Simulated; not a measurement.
C₆H₁₈Ga₂S₂⁺, that is (Me2Ga-mu-SMe)2 with one electron fewer. Total charge 1; doublet. Geometry PBE-D4/def2-SVP; atoms count from 1.

```xyz
28

Ga    0.925    1.664    0.295
C    -0.223    3.050    1.097
C     2.806    1.560   -0.281
S     0.484   -0.520    1.381
C     2.058   -1.418    1.511
Ga   -0.923   -1.662   -0.310
C    -2.811   -1.611    0.250
C     0.266   -3.013   -1.113
S    -0.515    0.536   -1.374
C    -2.094    1.429   -1.465
H     0.315    3.493    1.959
H    -0.418    3.852    0.358
H    -1.183    2.631    1.451
H     3.002    0.644   -0.869
H     3.027    2.446   -0.910
H     3.473    1.584    0.603
H     1.855   -2.430    1.909
H     2.541   -1.503    0.518
H     2.725   -0.863    2.197
H    -3.469   -1.653   -0.641
H    -3.013   -2.502    0.877
H    -3.039   -0.700    0.835
H     0.472   -3.818   -0.381
H    -0.252   -3.458   -1.986
H     1.221   -2.567   -1.451
H    -2.777    0.873   -2.134
H    -2.552    1.514   -0.460
H    -1.903    2.442   -1.868
```

(1) Estimate the Mulliken populations from the PBE0/def2-SVP orbitals of the program.

(2) Where does the spin sit?

(3) And the Mayer bond orders between bonded heavy atoms (over 0.3)?

Answers

(1) 
| atom | charge (e) | spin (α − β) |
| --- | --- | --- |
| Ga1 | 0.50 | -0.03 |
| C2 | -0.32 | 0.03 |
| C3 | -0.32 | 0.03 |
| S4 | -0.21 | 0.47 |
| C5 | -0.16 | -0.02 |
| Ga6 | 0.50 | -0.03 |
| C7 | -0.32 | 0.03 |
| C8 | -0.32 | 0.03 |
| S9 | -0.21 | 0.46 |
| C10 | -0.16 | -0.02 |
| H11 | 0.11 | 0.00 |
| H12 | 0.10 | 0.00 |
| H13 | 0.09 | 0.00 |
| H14 | 0.09 | 0.00 |
| H15 | 0.11 | 0.00 |
| H16 | 0.10 | 0.00 |
| H17 | 0.14 | 0.01 |
| H18 | 0.13 | 0.02 |
| H19 | 0.14 | 0.01 |
| H20 | 0.10 | 0.00 |
| H21 | 0.11 | 0.00 |
| H22 | 0.09 | 0.00 |
| H23 | 0.10 | 0.00 |
| H24 | 0.11 | 0.00 |
| H25 | 0.09 | 0.00 |
| H26 | 0.14 | 0.01 |
| H27 | 0.13 | 0.02 |
| H28 | 0.14 | 0.01 |
Mulliken values and Mayer orders depend strongly on the basis.

(2) Summed by element: Ga -0.06, C 0.06, S 0.93, H 0.07, of 1 unpaired in all. Largest on single atoms: S4 0.47, S9 0.46, Ga1 -0.03.

(3) Ga1–C2 1.03 (1.97 Å); Ga1–C3 1.03 (1.97 Å); Ga1–S4 0.45 (2.48 Å); Ga1–S9 0.45 (2.48 Å); S4–C5 0.98 (1.82 Å); S4–Ga6 0.45 (2.48 Å); Ga6–C7 1.03 (1.97 Å); Ga6–C8 1.03 (1.97 Å); Ga6–S9 0.45 (2.48 Å); S9–C10 0.98 (1.82 Å).
